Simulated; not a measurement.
```yaml
crystal:
  periodic: [false, false, false]
  atoms:
    - {symbol: W, position_ang: [-0.000010, -0.000014, -0.000043]}
    - {symbol: Br, position_ang: [-0.017275, -0.009853, 2.489020]}
    - {symbol: Br, position_ang: [0.017291, 0.009862, -2.489069]}
    - {symbol: Br, position_ang: [2.489057, 0.004096, 0.016869]}
    - {symbol: Br, position_ang: [-2.489078, -0.004081, -0.016832]}
    - {symbol: Br, position_ang: [-0.005234, 2.489104, 0.008420]}
    - {symbol: Br, position_ang: [0.005249, -2.489113, -0.008375]}
basis:
  gaussian: {orbitals: def2-TZVP}
magnetization: {spin_polarized: true, initial_magnetization: 2}
hamiltonian: {xc: pbe0, dispersion: d4}
scf: {omitted_lower_state_checks: [starts]}
output: {orbitals: {seedname: orbitals}}
```

```sh
$ dft run in.yaml --threads 4 --pin off --events-out ev --progress --plain --max-ram 4787MiB
```

(1) Does this run fit into the memory that it is given?

## Answers

(1) No. It has 328 basis functions, and the program plans for 7 GiB where 5 GiB are given.

Cost: the PBE0-D4/def2-TZVP single point behind this (7 atoms in its input) lasted 3.2 s of wall time on 4 threads of Arm Neoverse V2. The host was shared with other jobs. The program was a development build.
